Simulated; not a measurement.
Problem. These are the eigenvalues of the occupied orbitals of an atom or ion with whole-number occupations (eV). Method: non-relativistic Kohn-Sham, r2SCAN, spin-polarised, spherical densities, point nucleus; meta-GGA in the generalised Kohn-Sham scheme; computed with a radial shooting solver on a logarithmic mesh with Libxc functionals.

orbital  eigenvalue
1s up     -85266.23
1s down   -85266.13
2s up     -14542.46
2s down   -14542.45
2p up     -14019.72
2p down   -14019.66
3s up     -3552.598
3s down   -3552.578
3p up     -3302.262
3p down   -3302.217
3d up     -2835.641
3d down   -2835.591
4s up     -843.4167
4s down   -843.3369
4p up     -730.8896
4p down   -730.7967
4d up     -522.9363
4d down   -522.8333
4f up     -240.0386
4f down   -239.9255
5s up     -170.7892
5s down   -170.5501
5p up     -130.9592
5p down   -130.7466
5d up      -64.3557
5d down    -63.9932
6s up      -33.7231
6s down    -30.5163
6p up      -24.2082

Which element is it, and in what charge state? The configuration may be excited. Open shells, if any, are filled with parallel spins first.

Solution. Z = 85, astatine, charge +2: At2+ in [Hg] 6p3. The list shows which subshells hold electrons but not how many an open one holds; the 1s level, -3133.5 hartree, gives Z - s = 79.2 by -(Z - s)^2/2, which with screening narrows Z to a few neighbours, and the depths of the outer levels then fix element, charge and occupations together.

Time and hardware: the calculation behind this took 0.32 s of wall time on one thread (processor not recorded).
